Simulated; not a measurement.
The numbers below are computed, except where a source is named.
Rf-, configuration [Rn] 5f14 6d3 7s2. Code: a radial shooting solver on a logarithmic mesh with Libxc functionals. Model: scalar-relativistic Kohn-Sham, r2SCAN, spin-polarised, spherical densities, finite nucleus; open shells are filled with parallel spins first (spin-orbit coupling, left out, can overturn this in heavy ions); meta-GGA in the generalised Kohn-Sham scheme; Fermi nuclear charge, rms radius 5.95 fm (estimated from 0.836 A^(1/3) + 0.57 fm); hard spherical wall at 4 bohr.

Normalised radial functions P(r) = r R(r), r in bohr:

r	6d up	7p up
0.002018	0.0001	0.0073
0.002691	0.0002	0.0112
0.00359	0.0004	0.0172
0.00475	0.0008	0.0257
0.006335	0.0017	0.0382
0.008449	0.0034	0.0552
0.01127	0.0070	0.0766
0.01503	0.0137	0.1002
0.02005	0.0261	0.1195
0.02652	0.0461	0.1229
0.03538	0.0769	0.0943
0.04718	0.1153	0.0218
0.06293	0.1472	-0.0825
0.08394	0.1436	-0.1626
0.1111	0.0743	-0.1363
0.1481	-0.0634	0.0285
0.1976	-0.1909	0.2095
0.2635	-0.1760	0.1795
0.3514	0.0299	-0.1062
0.465	0.2650	-0.3307
0.6202	0.2912	-0.1644
0.8272	0.0196	0.2915
1.103	-0.3723	0.5523
1.472	-0.6653	0.3114
1.947	-0.7656	-0.2849
2.597	-0.6652	-0.8082
3.464	-0.2967	-0.5407

6d up: eigenvalue 15.948 eV, 3 radial nodes at r = 0.131, 0.340, 0.840 bohr, <r> = 2.12 bohr, 90 % of the charge inside 2.99 bohr. 7p up (empty): eigenvalue 27.618 eV, 5 radial nodes at r = 0.0503, 0.142, 0.320, 0.693, 1.72 bohr, <r> = 2.50 bohr, 90 % of the charge inside 3.34 bohr.

Run time: the calculation behind this took 0.25 s (wall time) on one thread (processor not recorded).
